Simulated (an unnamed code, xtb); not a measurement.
## C4H8AlB: which of two structures lies lower

Structure I: a singlet given by its coordinates. Structure II: a singlet given by its coordinates. Both are isolated molecules in the gas phase, relaxed with B3LYP-D3(BJ)/def2-SVP.

I (Å):

```yaml
atoms:
  - { symbol: C, position_ang: [-1.3535, -1.3089, 1.1235] }
  - { symbol: C, position_ang: [-0.2810, -1.3169, 2.0100] }
  - { symbol: C, position_ang: [0.4800, -0.7991, 2.8655] }
  - { symbol: C, position_ang: [-0.2685, 2.1130, 1.2146] }
  - { symbol: Al, position_ang: [-1.0256, 0.6486, 2.2658] }
  - { symbol: B, position_ang: [-1.2037, -0.8878, -0.3320] }
  - { symbol: H, position_ang: [-2.1638, -0.9061, -1.0621] }
  - { symbol: H, position_ang: [-0.1385, -0.5029, -0.7458] }
  - { symbol: H, position_ang: [-2.2774, -1.7764, 1.4898] }
  - { symbol: H, position_ang: [1.3657, -0.8701, 3.4815] }
  - { symbol: H, position_ang: [-2.2044, 0.7217, 3.3104] }
  - { symbol: H, position_ang: [0.5740, 1.7815, 0.5881] }
  - { symbol: H, position_ang: [0.0994, 2.9111, 1.8824] }
  - { symbol: H, position_ang: [-1.0233, 2.5682, 0.5518] }
```

Close contacts (Å): C1–C2 1.39, C1–Al5 2.29, C1–B6 1.52, C2–C3 1.26, C2–Al5 2.12, C3–Al5 2.17, C4–Al5 1.96, C1–H9 1.10, C3–H10 1.08, C4–H12 1.10, C4–H13 1.10, C4–H14 1.10, Al5–H11 1.58, B6–H7 1.21, B6–H8 1.21.

II (Å):

```yaml
atoms:
  - { symbol: C, position_ang: [-1.5932, 0.3530, -0.1630] }
  - { symbol: C, position_ang: [-1.2251, -0.5914, 0.7906] }
  - { symbol: C, position_ang: [-0.5074, -1.5244, 1.2315] }
  - { symbol: C, position_ang: [1.8328, 0.2937, -0.5800] }
  - { symbol: Al, position_ang: [0.2606, -0.8610, -0.6910] }
  - { symbol: B, position_ang: [-2.5359, 0.0128, -1.3114] }
  - { symbol: H, position_ang: [-2.9695, -1.1059, -1.4275] }
  - { symbol: H, position_ang: [-2.8221, 0.8615, -2.1195] }
  - { symbol: H, position_ang: [-1.2915, 1.3888, 0.0429] }
  - { symbol: H, position_ang: [-0.3389, -2.2897, 1.9764] }
  - { symbol: H, position_ang: [-0.0812, -1.9437, -1.7842] }
  - { symbol: H, position_ang: [2.7584, -0.3006, -0.4929] }
  - { symbol: H, position_ang: [1.7853, 0.9645, 0.2934] }
  - { symbol: H, position_ang: [1.9356, 0.9212, -1.4816] }
```

Close contacts (Å): C1–C2 1.39, C1–Al5 2.28, C1–B6 1.52, C2–C3 1.26, C2–Al5 2.12, C3–Al5 2.17, C4–Al5 1.95, C1–H9 1.10, C3–H10 1.08, C4–H12 1.10, C4–H13 1.10, C4–H14 1.10, Al5–H11 1.58, B6–H7 1.21, B6–H8 1.21.

Problem. Estimate E(II) − E(I) at the level CCSD(T)/def2-SVP + ΔMP2/def2-TZVPP.

Solution. Too close to call at this level: CCSD(T)/def2-SVP + ΔMP2/def2-TZVPP gives E(II) − E(I) = −0.60 kJ/mol.

How the difference moves with the method:

```tsv
level	geometry	E(II) − E(I) (kJ/mol)	departure from the last row (kJ/mol)	job, with rough time for the two
B3LYP-D3(BJ)/def2-SVP	B3LYP-D3(BJ)/def2-SVP	−0.33	+0.27	optimisation, 87 s
HF/def2-SVP	B3LYP-D3(BJ)/def2-SVP	−0.96	−0.36	part of the CCSD(T) run
MP2/def2-SVP	B3LYP-D3(BJ)/def2-SVP	−0.37	+0.23	part of the CCSD(T) run
CCSD(T)/def2-SVP	B3LYP-D3(BJ)/def2-SVP	−0.37	+0.23	single point
CCSD(T)/def2-SVP + ΔMP2/def2-TZVPP	B3LYP-D3(BJ)/def2-SVP	−0.60		single point, 35 s
```

The largest departure from CCSD(T)/def2-SVP + ΔMP2/def2-TZVPP is that of HF/def2-SVP, 0.36 kJ/mol. Levels run at GFN2-xTB geometries aren't shown. The last row adds to CCSD(T) the change of the MP2 difference between the two basis sets, here −0.23 kJ/mol.

With thermal terms from frequencies at re-optimised GFN2-xTB minima (ideal gas, soft modes damped towards free rotors, one conformer each, 298.15 K, 1 atm): on the last row, ΔE + ΔZPE = −0.57, ΔH = −0.58, ΔG = −0.54 kJ/mol.

The correlated steps freeze 10 core orbitals. Programs: unnamed code, xtb 6.7.1; the last row on 2 threads of Intel(R) Xeon(R) 6975P-C (Granite Rapids) on a shared host.

Wall times with 14 atoms in the input: unnamed code (9 runs), 0.18 to 74 s each. They ran on 2 threads of Intel Xeon 6975P-C (Granite Rapids). The times give a sense of scale. The machines were shared, so the times are rough. The unnamed code was a development build.
